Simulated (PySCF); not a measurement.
Job file and geometry (Å, from GFN2-xTB) of an NMR shielding run on `C=CC[SiH2][SiH2][SiH2][GeH3]`, C$_{3}$H$_{14}$GeSi$_{3}$, GIAO PBE0/pcSseg-1 NMR shielding, non-relativistic, gas phase (PySCF); density fitting, a coarse starting grid and PySCF grid level 2 are the driver's defaults:

```
$ OMP_NUM_THREADS=1 python probes_run.py task.json out

{"job": {"kind": "nmr", "xc": "PBE0", "basis": "pcSseg-1"}, "charge": 0, "multiplicity": 1}
C      3.622508     0.809476     0.447658
C      2.404419     1.185340     0.099305
C      1.182800     0.361906     0.273135
Si     0.619749    -0.374248    -1.404455
Si    -1.289193    -1.648991    -1.043377
Si    -2.323283    -1.321743     1.019164
Ge    -2.513914     0.951743     1.551005
H      3.805278    -0.139144     0.926174
H      4.484799     1.430692     0.276534
H      2.251352     2.142045    -0.382899
H      0.377697     0.979787     0.681721
H      1.375220    -0.445084     0.982541
H      1.762156    -1.121326    -1.947908
H      0.402736     0.749613    -2.326892
H     -0.998475    -3.082325    -1.206551
H     -2.267277    -1.385353    -2.111718
H     -3.666512    -1.906691     1.120916
H     -1.564097    -1.954139     2.107265
H     -3.844954     1.424555     2.064354
H     -1.562061     1.472760     2.591555
H     -2.267869     1.888071     0.396016
```

Question: Write the output of this run.

Answer: 
```
coarse grid: 76800 points
cycle   1  E = -3067.0745156988  dE = -4.315e-01  |g| = 8.883e-01  |ddm| = 4.118e+00
cycle   2  E = -3067.0587706377  dE =  1.575e-02  |g| = 8.656e-01  |ddm| = 9.581e-01
cycle   3  E = -3067.1418722411  dE = -8.310e-02  |g| = 7.933e-02  |ddm| = 6.194e-01
cycle   4  E = -3067.1429164309  dE = -1.044e-03  |g| = 1.454e-02  |ddm| = 9.016e-02
cycle   5  E = -3067.1429801214  dE = -6.369e-05  |g| = 4.309e-03  |ddm| = 2.473e-02
cycle   6  E = -3067.1429842982  dE = -4.177e-06  |g| = 1.715e-03  |ddm| = 5.399e-03
final grid: 157648 points
cycle   7  E = -3067.1429734757  dE =  1.291e-06  |g| = 2.909e-03  |ddm| = 5.176e-03
cycle   8  E = -3067.1429688617  dE =  4.614e-06  |g| = 5.109e-03  |ddm| = 6.965e-03
cycle   9  E = -3067.1429757399  dE = -6.878e-06  |g| = 1.836e-04  |ddm| = 4.262e-03
cycle  10  E = -3067.1429757494  dE = -9.511e-09  |g| = 3.252e-05  |ddm| = 2.527e-04
cycle  11  E = -3067.1429757495  dE = -1.155e-10  |g| = 3.728e-06  |ddm| = 2.769e-05
converged SCF energy = -3067.1429757495

GIAO shielding tensors (ppm)
atom      isotropic    diamagn.    paramagn.     s11        s22        s33       span
  0 C       67.345     252.268    -184.922    -43.545     89.154    156.427    199.971
  1 C       41.904     255.605    -213.702    -81.619     48.702    158.628    240.247
  2 C      163.078     255.815     -92.736    147.924    151.618    189.694     41.770
  3 Si     417.561     882.005    -464.444    372.131    411.373    469.179     97.047
  4 Si     478.477     881.193    -402.716    462.278    479.834    493.319     31.041
  5 Si     474.075     880.658    -406.583    459.493    473.805    488.928     29.435
  6 Ge    1706.969    2759.353   -1052.383   1675.792   1692.787   1752.328     76.536
  7 H       26.406      31.500      -5.094     22.657     25.453     31.109      8.452
  8 H       26.540      27.167      -0.627     23.432     25.321     30.866      7.435
  9 H       25.514      30.749      -5.236     22.999     24.354     29.189      6.190
 10 H       30.027      35.767      -5.740     23.420     28.444     38.216     14.797
 11 H       30.004      35.537      -5.533     25.802     31.205     33.005      7.202
 12 H       27.923      30.537      -2.614     24.260     26.228     33.280      9.021
 13 H       27.687      30.788      -3.102     24.860     25.735     32.465      7.605
 14 H       28.164      29.425      -1.261     23.998     25.536     34.958     10.960
 15 H       28.275      29.477      -1.201     24.609     25.691     34.525      9.916
 16 H       28.033      28.854      -0.821     23.364     25.639     35.096     11.732
 17 H       28.138      29.567      -1.429     24.907     25.403     34.104      9.197
 18 H       28.399      29.426      -1.027     21.330     22.172     41.694     20.364
 19 H       28.485      30.842      -2.357     21.662     23.770     40.023     18.360
 20 H       28.681      31.417      -2.735     21.634     24.839     39.570     17.936
```

Relativistic effects, spin–orbit coupling among them, are left out; they matter for Ge and for the light atoms bonded to it.

Size and cost of the density-fitted run: 234 basis functions, 78 s wall time on 1 thread of an Arm Neoverse V1, shared host; peak memory 1.1 GiB.
